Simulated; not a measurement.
The same group exchange along the group B, Al, Ga, In.

Gas-phase electronic energies from the program, PBE0-D4/def2-TZVP geometries. CCSD(T)/CBS adds triple-zeta CCSD(T) − MP2 to the extrapolated MP2 energy (def2 sets, frozen cores). This one scheme is used for every species. DFT in def2-TZVPP. B3LYP here is the variant with VWN-RPA as its local correlation; programs differ in this. def2 core potentials past Kr. For Ga, In outer-core shells are correlated without core-valence functions, which leaves a few kJ/mol of doubt a bond. Scalar relativity is left out up to krypton. One conformer a species, not always the lowest.

```
                                         reaction  r2SCAN-D4 (kJ/mol)  B3LYP-D4 (kJ/mol)
                `BF` + `N=C(S)S` → `FBS` + `N=CS`                -125               -119
`[F][AlH2]` + `N=C(S)S` → `[F][AlH][SH]` + `N=CS`                -157               -152
`[F][GaH2]` + `N=C(S)S` → `[F][GaH][SH]` + `N=CS`                -134               -131
`[F][InH2]` + `N=C(S)S` → `[F][InH][SH]` + `N=CS`                -128               -127
```

Question: Give the CCSD(T)/CBS values in the same order. (Best estimate.)

Answer: Computed: -120, -157, -137, -134 kJ/mol.

Largest T1 diagnostic: 0.016, for `[F][InH2]`.

Wall-clock times of runs on species here (4 to 7 atoms): PBE0-D4/def2-TZVPP single point (10 runs), 0.3 to 3.3 s each; PBE0-D4/def2-TZVP vibrational analysis (9 runs), 2.1 s to 1.7 min each. They ran on 2 to 4 threads of various AMD EPYC and Arm Neoverse processors (where recorded). Some hosts were shared with other jobs. The program was a development build.
